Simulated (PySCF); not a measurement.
Isomers of C3H10Sn. Theory: PBE0-D3(BJ)/def2-SVP geometry optimisation, gas phase, def2 core potentials past Kr (PySCF). Energies are electronic, without zero-point or thermal terms, for one conformer each. No frequencies were run at this level. Point groups hold within 0.08 Å.

Problem. Order them by energy at this level, lowest first, and give relative energies in kcal/mol.
A. SnH2MeEt, `[H][Sn]([H])([CH3])[CH2]C`
B. Sn(iPr)H3, `[H][Sn]([H])([H])[CH](C)C`

Solution. A (0.0), B (3.8).

```tsv
SMILES	E (Eh)	E rel (kcal/mol)	dipole (D)	point group	A, B, C (MHz)
[H][Sn]([H])([CH3])[CH2]C	-334.38104	0.0	0.87	near Cs	9312, 2086, 1811
[H][Sn]([H])([H])[CH](C)C	-334.37502	3.8	0.97	–	7159, 2092, 1751
```

Problem. How do the relative energies change in single points at PBE0/pcSseg-1 (def2-TZVP on Sn) (no added dispersion term) on the same geometries?

Solution. 
```
                   SMILES  PBE0-D3(BJ)/def2-SVP (kcal/mol)  PBE0/pcSseg-1 (def2-TZVP on Sn) (kcal/mol)  shift
[H][Sn]([H])([CH3])[CH2]C                              0.0                                         0.0    0.0
[H][Sn]([H])([H])[CH](C)C                              3.8                                         6.0   +2.2
```

Each column counts from its own lowest isomer. The order is unchanged; the largest shift is 2.2 kcal/mol.

Wall-clock times with 14 atoms in the input: PBE0/pcSseg-1 Sn:def2-TZVP NMR shielding (2 runs), 50 to 54 s each; PBE0-D3(BJ)/def2-SVP geometry optimisation (2 runs), 99 s each. They ran on one thread of AMD EPYC or Intel Xeon at 2.5 GHz. This isn't a like-for-like benchmark. The hosts were shared with other jobs, which can slow a run.
